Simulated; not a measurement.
Species: Tc I. Configuration: [Ar] 3d10 4s2 4p4 4d5 5s2 5d2 (not the ground configuration). All-electron calculation, Dirac Kohn-Sham, PBE, spin-unpolarised, spherical densities, finite nucleus; open shells are shared between the two j in proportion to 2j + 1; Fermi nuclear charge, rms radius 4.4112 fm. Program: a radial shooting solver on a logarithmic mesh with Libxc functionals.

Unscreened Slater integrals over Kohn-Sham orbitals (cm^-1). Large and small components are both included. Empty in this configuration: 5p1/2.

integral,value
"F0(5d5/2,5d5/2)",30594
"F2(5d5/2,5d5/2)",15784
"F4(5d5/2,5d5/2)",10304
"F0(5d5/2,5d3/2)",30700
"F2(5d5/2,5d3/2)",15832
"G2(5d5/2,5d3/2)",15831
"G4(5d5/2,5d3/2)",10333
"F0(5d5/2,5s1/2)",38909
"G2(5d5/2,5s1/2)",5910.8
"F0(5d5/2,4d5/2)",40571
"F2(5d5/2,4d5/2)",5742.2
"F4(5d5/2,4d5/2)",2162.3
"G0(5d5/2,4d5/2)",1305.3
"G2(5d5/2,4d5/2)",1503.5
"G4(5d5/2,4d5/2)",1189.4
"F0(5d5/2,5p1/2)",37981
"G3(5d5/2,5p1/2)",7920.2
"F0(5d3/2,5d3/2)",30808
"F2(5d3/2,5d3/2)",15881
"F0(5d3/2,5s1/2)",39168
"G2(5d3/2,5s1/2)",6121.5
"F0(5d3/2,4d5/2)",40856
"F2(5d3/2,4d5/2)",5835.1
"G2(5d3/2,4d5/2)",1513.6
"G4(5d3/2,4d5/2)",1200.3
"F0(5d3/2,5p1/2)",38217
"G1(5d3/2,5p1/2)",13188
"F0(5s1/2,5s1/2)",73481
"F0(5s1/2,4d5/2)",88296
"G2(5s1/2,4d5/2)",15589
"F0(5s1/2,5p1/2)",66179
"G1(5s1/2,5p1/2)",43273
"F0(4d5/2,4d5/2)",135260
"F2(4d5/2,4d5/2)",68351
"F4(4d5/2,4d5/2)",44963
"F0(4d5/2,5p1/2)",75662
"G3(4d5/2,5p1/2)",8241.0
"F0(5p1/2,5p1/2)",60910

The calculation behind this took 0.16 s on one thread (processor not recorded).
